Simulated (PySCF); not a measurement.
B(H)3(PH3) anion (BH₆P), SMILES B.P (of its parts, which are bonded in the computed structure), charge -1, multiplicity 2. Geometry optimised at PBE-D3(BJ)/def2-SVPD. The spin state was assumed, not searched. The isomer is the one that the SMILES or the coordinates give; other isomers of the formula were not compared.

Method: PBE-D3(BJ)/def2-SVPD (PySCF).

Harmonic wavenumbers (cm⁻¹): 100, 463, 496, 557, 718, 765, 777, 854, 1012, 1060, 1092, 1093, 1188, 1631, 2294, 2300, 2349, 2373. Rotational constants (GHz): 46.36, 10.51, 9.896; symmetry number 1.

Work out the zero-point energy and the ideal-gas rigid-rotor harmonic-oscillator thermochemistry at 298.15 K and 1 atm.

ZPE = ½ Σ hcν = ½ × 21123 cm⁻¹ = 126.34 kJ/mol. H − E(el) = 141.19 kJ/mol. Entropy in J/(mol K): translation 156.98, rotation 90.90, vibration 27.90, spin 5.76, total 281.55. G − E(el) = 57.25 kJ/mol. Cp = 74.88 J/(mol K). Modes under 150 cm⁻¹ make the vibrational entropy uncertain.
